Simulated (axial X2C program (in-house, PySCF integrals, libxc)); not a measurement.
## SnAt: from the spin-free to the two-component result

All values were computed with an axial X2C code built on PySCF integrals. Spin-free means the one-electron spin-free X2C Hamiltonian; two-component (2c) means X2C with spin–orbit coupling and atomic mean-field two-electron Coulomb and Gaunt terms, so the difference of the two also holds small scalar two-electron terms. Basis: At dyall-v2z [10s12p9d5f], Sn dyall-v2z [9s9p7d] (cores contracted in-house); Gaussian nuclei, density fitting, unrestricted open shells. Masses: At 209.987 u, Sn 119.902 u.

Spin-free state: M_S = 1/2, Λ = 1 (beyond evenly filled blocks: π+α); fragments At + Sn.

```tsv
level	Re (Å)	ωe (cm⁻¹)	De (eV)	μ (D)
PBE0	2.820	169.0	2.768	2.02
BLYP	2.883	154.8	2.780	1.87
PBE	2.844	162.7	2.943	1.73
```

Dipoles are positive if Sn is the positive end.

Question: Within this multiplet, which Ω should lie lowest by the rule for regular and inverted multiplets?

Answer: The open π shell holds one electron, so the multiplet is regular: Ω = Λ − 1/2 = 1/2. The PBE0 2c search agrees.

Two-component determinant lowest at the distance of the search:

Ω = 1/2 (⟨Sz⟩ = -0.49, ⟨Lz⟩ = 0.99 at PBE0); fragments At + Sn.

```tsv
level	Re (Å)	ωe (cm⁻¹)	μ (D)
PBE0	2.839	162.1	1.37
BLYP	2.911	145.6	1.20
PBE	2.869	154.3	1.08
```

Question: From the two tables, how do the constants change at the PBE0 level (2c against spin-free)?

Answer: At the PBE0 level Re rises by 0.019 Å and ωe drops by 6.9 cm⁻¹.

The state is a single determinant with fixed occupations, the lowest that a limited PBE0 search found. Dissociation energies refer to the lowest single-determinant-based atoms at the same level and basis. De is not given where an atomic determinant may have missed its ground term or J level, or where the truncated virtual space spoils (T). Density functionals use the spin component along the axis (collinear). The functionals have no current-density term, which raises determinants with orbital currents, atoms included.

Timing: 6 timed runs behind this (inputs of 2 atoms) took 7.7 to 26 s of wall time each (median 8 s), on one thread of Arm Neoverse N1. The hosts were shared, so the times are rough.
